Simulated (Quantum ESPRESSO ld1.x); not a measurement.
The numbers below are computed, except where a source is named.
All-electron atom: Fr LXXX in [He] 2s2 2p4.

Code: ld1.x of Quantum ESPRESSO 7.5. Model: non-relativistic Kohn-Sham, LDA (Slater exchange, VWN5 correlation), spin-unpolarised, spherical densities, point nucleus; relativity is left out, which matters for an element this heavy.

Energy parts (hartree):
part                       energy
total                 -12749.7829
kinetic                12748.8432
electron-nucleus      -25986.6353
Hartree                  597.4025
exchange-correlation    -109.3934

Orbitals (lengths in bohr, moments of r in powers of bohr):
orbital	occ.	eigenvalue (hartree)	<r>	<r^4>
1s	2	-3593.3419	0.01737	4.080e-07
2s	2	-841.9901	0.07123	0.00005778
2p	4	-829.4669	0.05991	0.00003518

The highest occupied level is 2p at -22571 eV. Virial ratio -V/T = 2.00007. Summed over all electrons, <r^2> = 0.02994 bohr^2, which gives a Langevin (diamagnetic) susceptibility term of -0.0237 x 10^-6 cm^3/mol.

Run time: the run behind this took 1.2 s (wall time) on one thread (processor not recorded).
